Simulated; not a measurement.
Species: U I. Configuration: [Rn] 5f3 6d1 7s2 (the NIST ground configuration).

Calculated with a radial shooting solver on a logarithmic mesh with Libxc functionals: non-relativistic Kohn-Sham, PBEsol, spin-polarised, spherical densities, point nucleus; open shells are filled with parallel spins first (spin-orbit coupling, left out, can overturn this in heavy ions); relativity is left out, which matters for an element this heavy.

Energy parts (Ry):
| part | energy |
|---|---|
| total | -51326.5202 |
| kinetic | 51315.2065 |
| electron-nucleus | -121765.8495 |
| Hartree | 19983.9507 |
| exchange-correlation | -859.8280 |

Orbitals (lengths in bohr, moments of r in powers of bohr; <r^-3> diverges for s and p1/2):
orbital  occ.  eigenvalue (Ry)   <1/r>      <r>  <r^-3>
1s up       1        -7381.174   91.42  0.01644       -
1s down     1        -7381.174   91.42  0.01644       -
2s up       1        -1279.856   21.68  0.06881       -
2s down     1        -1279.853   21.68  0.06881       -
2p up       3        -1238.296   21.73  0.05802   28130
2p down     3        -1238.294   21.73  0.05802   28130
3s up       1        -322.3024   8.533   0.1713       -
3s down     1        -322.2736   8.533   0.1713       -
3p up       3        -301.9639   8.498   0.1625    6363
3p down     3        -301.9374   8.499   0.1625    6364
3d up       5        -263.9349   8.450   0.1408    1158
3d down     5        -263.9150   8.450   0.1408    1158
4s up       1        -81.10261   3.861   0.3659       -
4s down     1        -81.08951   3.861   0.3658       -
4p up       3        -71.72688   3.785   0.3653    1639
4p down     3        -71.71298   3.785   0.3653    1639
4d up       5        -54.24361   3.634   0.3616   273.5
4d down     5        -54.22720   3.634   0.3616   273.5
4f up       7        -30.03560   3.396   0.3488   70.11
4f down     7        -30.01122   3.396   0.3487   70.11
5s up       1        -17.69821   1.788   0.7570       -
5s down     1        -17.58937   1.791   0.7559       -
5p up       3        -14.08351   1.698   0.7899   388.1
5p down     3        -13.96759   1.702   0.7885   390.2
5d up       5         -7.78063   1.496   0.8804   53.56
5d down     5         -7.65009   1.500   0.8786   53.93
5f up       3         -0.78147   1.014    1.301   6.732
5f down     0         -0.64200   1.009    1.316   6.687
6s up       1         -2.69361  0.7666    1.684       -
6s down     1         -2.57295  0.7609    1.694       -
6p up       3         -1.68278  0.6774    1.894   62.91
6p down     3         -1.57573  0.6704    1.911   61.10
6d up       1         -0.30584  0.4435    2.907   4.255
6d down     0         -0.23971  0.4227    3.072   3.783
7s up       1         -0.26581  0.2697    4.589       -
7s down     1         -0.23864  0.2575    4.784       -

The highest occupied level is 7s down at -3.247 eV. The configuration is held as typed, so some empty levels lie below it. Spin moment in Bohr magnetons: 4. The spin density at the nucleus is 0.326 e/bohr^3 (1s 0.002, 2s -0.159, 3s -0.381, 4s 0.094, 5s -2.044, 6s 1.678, 7s 1.137). The electron density at the nucleus is 5.618e+05 e/bohr^3.

The run behind this took 0.27 s of wall time on one thread (processor not recorded).
